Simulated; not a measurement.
Initial-state core-level shifts of the curium ion Cm2+ when its valence configuration changes from [Rn] 5f8. Calculated with a radial shooting solver on a logarithmic mesh with Libxc functionals: Dirac Kohn-Sham, PBE, spin-unpolarised, spherical densities, finite nucleus; open shells fill j = l - 1/2 first; Fermi nuclear charge, rms radius 5.8153 fm. Shifts are changes of the shell-averaged eigenvalues in eV (positive: less bound); the change of the density at the nucleus, which sets a Mossbauer isomer shift, is in e/bohr^3, on a base of 8.671e+06.

| valence | 2s | 4p | 4d | 5d | density at nucleus |
|---|---|---|---|---|---|
| 5f7 6d1 | -4.615 | -4.922 | -4.921 | -4.577 | +118.0 |
| 5f7 7p1 | -7.396 | -7.662 | -7.662 | -7.350 | +169.8 |
| 5f7.5 6d0.5 | -2.249 | -2.397 | -2.397 | -2.242 | +56.6 |
| 5f7 7s1 | -6.423 | -6.688 | -6.688 | -6.376 | +455.2 |
| 5f6 7p2 | -15.552 | -16.113 | -16.110 | -15.296 | +381.9 |
| 5f6 6d1 7p1 | -12.561 | -13.174 | -13.170 | -12.354 | +312.3 |
| 5f6 6d2 | -9.652 | -10.305 | -10.300 | -9.472 | +253.7 |
| 5f7 6d0.5 7p0.5 | -5.990 | -6.278 | -6.278 | -5.950 | +143.0 |
| 5f6.5 7s1 7p0.5 | -10.438 | -10.847 | -10.846 | -10.310 | +574.0 |

Cost: 10 timed runs behind this needed 0.18 to 0.21 s of wall time each (median 0.2 s), on one thread of Arm Neoverse V2. The hosts were shared, so the times are rough.
